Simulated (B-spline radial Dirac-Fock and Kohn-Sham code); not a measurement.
## Ionisation of each subshell: Pa³⁶⁺

System: Pa³⁶⁺ in the configuration [Kr] 4d10 4f9; nuclear rms radius 5.6995 fm (A = 231).

Calculated with a radial finite-basis atomic code, using Dirac-Fock energy differences between relaxed states, corrected for Breit and QED terms. Electron correlation is not included. Energies are counted from the vacuum level.

All terms are in eV, carry their sign (relaxation lowers the binding energy) and add up to the binding energy; ⟨r⟩ is the mean radius of the orbital in the initial state.

| subshell | −ε (Koopmans) | relaxation | Breit | self-energy | vacuum polarisation | binding energy | ⟨r⟩ (bohr) |
| --- | --- | --- | --- | --- | --- | --- | --- |
| 1s | 114705.5 | -81.86 | -461.71 | -326.62 | 80.30 | 113915.7 | 0.014 |
| 2s | 22560.4 | -41.28 | -57.52 | -53.05 | 12.54 | 22421.1 | 0.057 |
| 2p1/2 | 21767.6 | -46.83 | -94.87 | -4.41 | 1.41 | 21622.9 | 0.047 |
| 2p3/2 | 18135.7 | -41.17 | -51.45 | -4.89 | -0.36 | 18037.8 | 0.057 |
| 3s | 6689.0 | -16.71 | -11.88 | -12.59 | 2.95 | 6650.7 | 0.149 |
| 3p1/2 | 6331.1 | -18.07 | -19.67 | -1.41 | 0.37 | 6292.3 | 0.140 |
| 3p3/2 | 5482.4 | -15.44 | -10.17 | -1.35 | -0.10 | 5455.3 | 0.158 |
| 3d3/2 | 4919.2 | -18.53 | -8.93 | 0.74 | -0.12 | 4892.3 | 0.136 |
| 3d5/2 | 4747.1 | -17.63 | -6.07 | 0.30 | -0.11 | 4723.6 | 0.142 |
| 4s | 2589.7 | -3.42 | -3.29 | -3.58 | 0.84 | 2580.3 | 0.318 |
| 4p1/2 | 2427.1 | -3.59 | -5.30 | -0.39 | 0.11 | 2418.0 | 0.315 |
| 4p3/2 | 2188.4 | -2.78 | -2.61 | -0.38 | -0.03 | 2182.6 | 0.345 |
| 4d3/2 | 1927.8 | -3.08 | -2.08 | 0.19 | -0.03 | 1922.8 | 0.338 |
| 4d5/2 | 1881.8 | -2.82 | -1.32 | 0.07 | -0.03 | 1877.7 | 0.347 |
| 4f | 1551.0 | -3.40 | -0.35 | 0.13 | -0.02 | 1547.3 | 0.329 |

For the deepest level, K (1s), the Breit terms make up -0.405 % of the binding energy, QED -0.216 % and orbital relaxation -0.072 %.

Going to the tabulated ground configuration of the next ion removes an electron from N6,7 (4f), computed at 1547.3 eV. NIST lists 1520 ± 80 eV as the ionisation energy of this species (theoretical), -27.33 eV from the computed value, within the stated uncertainty.
